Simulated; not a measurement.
All-electron atom: Au3+ in [Xe] 4f14 5d8.

All-electron calculation, Dirac Kohn-Sham, PBE, spin-unpolarised, spherical densities, point nucleus; open shells fill j = l - 1/2 first. Program: a radial shooting solver on a logarithmic mesh with Libxc functionals.

Energy parts (hartree):
total: -19045.7792
kinetic: 21890.2917
electron-nucleus: -47883.0296
Hartree: 7311.2965
exchange-correlation: -364.3378

Orbitals (lengths in bohr, moments of r in powers of bohr; r(max) is where P^2 peaks; r(90%) holds 90 % of the orbital's charge):
| orbital | occ. | eigenvalue (hartree) | <r^4> | r(max) | r(90%) | <r^2> |
|---|---|---|---|---|---|---|
| 1s1/2 | 2 | -2965.411 | 4.244e-07 | 0.01041 | 0.0308 | 0.0003930 |
| 2s1/2 | 2 | -523.8825 | 0.00006183 | 0.06037 | 0.110 | 0.005935 |
| 2p1/2 | 2 | -502.3427 | 0.00003677 | 0.04446 | 0.0967 | 0.004202 |
| 2p3/2 | 4 | -434.8742 | 0.00005698 | 0.05184 | 0.108 | 0.005390 |
| 3s1/2 | 2 | -124.6567 | 0.002249 | 0.1699 | 0.270 | 0.03855 |
| 3p1/2 | 2 | -114.9911 | 0.001963 | 0.1586 | 0.261 | 0.03516 |
| 3p3/2 | 4 | -100.1022 | 0.002711 | 0.1735 | 0.283 | 0.04158 |
| 3d3/2 | 4 | -84.09209 | 0.001799 | 0.1352 | 0.256 | 0.03190 |
| 3d5/2 | 6 | -80.89286 | 0.001982 | 0.1393 | 0.263 | 0.03364 |
| 4s1/2 | 2 | -28.10132 | 0.05058 | 0.3831 | 0.584 | 0.1870 |
| 4p1/2 | 2 | -23.98148 | 0.05406 | 0.3814 | 0.595 | 0.1909 |
| 4p3/2 | 4 | -20.41104 | 0.07401 | 0.4122 | 0.643 | 0.2235 |
| 4d3/2 | 4 | -13.68063 | 0.08864 | 0.4052 | 0.675 | 0.2362 |
| 4d5/2 | 6 | -13.01581 | 0.09752 | 0.4147 | 0.691 | 0.2478 |
| 4f5/2 | 6 | -4.38582 | 0.1806 | 0.3733 | 0.795 | 0.2968 |
| 4f7/2 | 8 | -4.24567 | 0.1914 | 0.3779 | 0.806 | 0.3053 |
| 5s1/2 | 2 | -5.29712 | 1.333 | 0.8484 | 1.32 | 0.9594 |
| 5p1/2 | 2 | -3.95682 | 1.882 | 0.8962 | 1.44 | 1.123 |
| 5p3/2 | 4 | -3.34146 | 2.707 | 0.9752 | 1.58 | 1.344 |
| 5d3/2 | 4 | -1.52871 | 8.900 | 1.167 | 2.13 | 2.303 |
| 5d5/2 | 4 | -1.46094 | 10.10 | 1.201 | 2.20 | 2.452 |

The highest occupied level is 5d5/2 at -39.754 eV. Summed over all electrons, <r^2> = 37.55 bohr^2, which gives a Langevin (diamagnetic) susceptibility term of -29.7 x 10^-6 cm^3/mol. For comparison, the ionisation energy in NIST's Atomic Spectra Database is 45 eV (theoretical). In exact Kohn-Sham theory the highest level is minus the ionisation energy, but local and semilocal functionals leave it too shallow, through self-interaction and a potential that decays too fast; potentials with the right tail come closer. The density falls to 0.001 e/bohr^3 at r = 3.29 bohr.

Beside tabulated values, note that spin-unpolarised runs miss the spin-polarisation part of the exchange energy of open shells.

Cost: the run behind this took 0.17 s of wall time on one thread (processor not recorded).
